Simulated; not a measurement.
Results of a calculation; reference values are marked as such.
Ru+, 43 electrons, occupied as [Kr] 4d7 (the NIST ground configuration). Code: a radial shooting solver on a logarithmic mesh with Libxc functionals. Model: scalar-relativistic Kohn-Sham, revPBE, spin-polarised, spherical densities, finite nucleus; open shells are filled with parallel spins first (spin-orbit coupling, left out, can overturn this in heavy ions); Fermi nuclear charge, rms radius 4.4809 fm.

Unscreened Slater integrals over Kohn-Sham orbitals (eV). They are taken over the spin-up orbitals. Empty in this configuration: 5s.

F0(4d,4d): 15.299
F2(4d,4d): 7.4927
F4(4d,4d): 4.8411
F0(4d,4p): 17.741
F2(4d,4p): 8.4668
G1(4d,4p): 10.479
G3(4d,4p): 6.3544
F0(4d,4s): 18.315
G2(4d,4s): 7.4779
F0(4d,5s): 9.7770
G2(4d,5s): 1.9758
F0(4p,4p): 21.664
F2(4p,4p): 11.362
F0(4p,4s): 22.713
G1(4p,4s): 15.386
F0(4p,5s): 10.257
G1(4p,5s): 0.65184
F0(4s,4s): 23.948
F0(4s,5s): 10.352
G0(4s,5s): 0.41716
F0(5s,5s): 8.0992

Derived for the open shells (J is the average intra-shell exchange parameter used in DFT+U). 4d: Racah B = F2/49 - 5 F4/441 = 0.09802 eV, C = 35 F4/441 = 0.3842 eV, C/B = 3.92, F4/F2 = 0.646, J = (F2 + F4)/14 = 0.8810 eV.

The calculation behind this took 0.19 s of wall time on one thread (processor not recorded).
